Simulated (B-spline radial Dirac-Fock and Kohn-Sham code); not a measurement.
These are calculated numbers from a radial atomic solver; the model is Dirac-Fock energy differences between relaxed states, corrected for Breit and QED terms. Free neutral atoms.

Question: Order these X-ray lines by photon energy, lowest first.
A. Re Lβ1
B. Re Lβ3
C. Fm Lℓ
D. Rh Kα2
E. Pt Lγ2
F. Es Lβ15

Answer: A (10008.8 eV), B (10162.9 eV), E (13272.0 eV), C (13651.6 eV), F (19349.6 eV), D (20071.7 eV).
